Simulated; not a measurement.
The aim was a calculation of methyl ethyl ether (C3H8O), singlet, at a GFN2-xTB geometry with CCSD/STO-3G.

Input for the program:
Input:
```yaml
crystal:
  periodic: [false, false, false]
  atoms:
    - {symbol: O, position_ang: [0.02217187, -0.70637156, -0.00891756]}
    - {symbol: C, position_ang: [-0.00191006, 0.70379066, 0.00906344]}
    - {symbol: C, position_ang: [1.31940794, -1.23577614, -0.00427645]}
    - {symbol: C, position_ang: [-1.44920700, 1.16750381, 0.00224778]}
    - {symbol: H, position_ang: [0.51537054, 1.07502478, 0.90896197]}
    - {symbol: H, position_ang: [0.53111673, 1.09799856, -0.87167144]}
    - {symbol: H, position_ang: [1.21557456, -2.31874503, -0.01916715]}
    - {symbol: H, position_ang: [1.88715969, -0.91090045, -0.88622004]}
    - {symbol: H, position_ang: [1.87140251, -0.93389025, 0.89565558]}
    - {symbol: H, position_ang: [-1.94985378, 0.79906787, -0.88859537]}
    - {symbol: H, position_ang: [-1.96544310, 0.77632297, 0.87429802]}
    - {symbol: H, position_ang: [-1.49244744, 2.25298407, 0.01587030]}
basis:
  gaussian:
    orbital: STO-3G
magnetization: {spin_polarized: false}
correlation: {method: ccsd}
```

It wrote (shortened):

```
Error: YAML parse error: error: line 18 column 5: unknown field `orbital`, expected one of orbitals, fitting, final_grid, nuclear_model, ghost_atoms, point_charges, symmetry_tolerance_ang, pivot_positions_ang, initial_orbitals, maximum_overlap, occupation
  --> <input>:18:5
   |
16 | basis:
17 |   gaussian:
18 |     orbital: STO-3G
   |     ^ unknown field `orbital`, expected one of orbitals, fitting, final_grid, nuclear_model, ghost_atoms, point_charges, symmetry_tolerance_ang, pivot_positions_ang, initial_orbitals, maximum_overlap, occupation
19 | magnetization: {spin_polarized: false}
20 | correlation: {method: ccsd}
   |
```

Question: What went wrong, and how is it mended?

Answer: A key is misspelt. The program stops before any SCF cycle: `Error: YAML parse error: error: line 18 column 5: unknown field 'orbital', expected one of orbitals, fitting, final_grid, nuclear_model, ghost_atoms, point_charges, symmetry_tolerance_ang, pivot_positions_ang, initial_orbitals, maximum_overlap, occupation`. Mend: orbitals.
```diff
   gaussian:
-    orbital: STO-3G
+    orbitals: STO-3G
 magnetization: {spin_polarized: false}
```
The mended run converges to -190.96654 Eh.
